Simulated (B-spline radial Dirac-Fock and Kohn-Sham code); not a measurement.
# Total and shell-resolved photoionisation of Cf⁵⁺

System: californium as Cf⁵⁺, [Rn] 5f7.

The computed values come from a radial B-spline solver: Dirac-Hartree-Slater photoionisation with all multipoles and Dirac-Fock thresholds.

Computed thresholds (eV): K 135010.3, L1 26095.7, L2 25183.7, L3 19981.8, M1 6845.7, M2 6431.5, M3 5203.4, M4 4563.2, M5 4326.4, N1 1897.9, N2 1706.9, N3 1373.7, N4 1072.8, N5 1013.0, N6 614.9, N7 599.0, O1 497.5, O2 417.8, O3 334.0, O4 214.2, O5 201.4, O6 73.50, O7 71.60, P1 126.6, P2 98.89, P3 82.25.

```csv
photon energy (eV),total (b),K (%),L (%),M (%),N (%),O (%),P (%)
169,1.351e+06,–,–,–,–,76.5,23.5
302,538000,–,–,–,–,79.2,20.8
663,3.883e+06,–,–,–,83.0,16.0,1.0
757,4.179e+06,–,–,–,86.2,13.1,0.8
806,3.900e+06,–,–,–,86.2,13.1,0.8
956,2.979e+06,–,–,–,85.4,13.8,0.8
1310,2.058e+06,–,–,–,86.7,12.6,0.7
1650,1.395e+06,–,–,–,86.6,12.6,0.8
1850,1.114e+06,–,–,–,86.3,12.9,0.8
2700,501600,–,–,–,84.9,14.1,1.0
4640,463000,–,–,68.8,25.8,5.0,0.4
6190,260800,–,–,72.2,22.7,4.7,0.4
19400,16180,–,–,74.2,20.2,4.9,0.7
21100,30050,–,56.7,32.1,8.8,2.1,0.3
24500,20090,–,56.1,32.5,8.9,2.2,0.3
39000,10100,–,74.1,19.1,5.2,1.3,0.2
50200,5245,–,74.5,18.8,5.2,1.3,0.2
63700,2805,–,74.7,18.6,5.1,1.3,0.2
75400,1795,–,74.8,18.6,5.1,1.3,0.3
93700,1007,–,74.8,18.5,5.1,1.3,0.3
```

Run: 12 s of CPU time on 1 thread of Neoverse-N1 (shared host), peak memory 0.43 GiB.
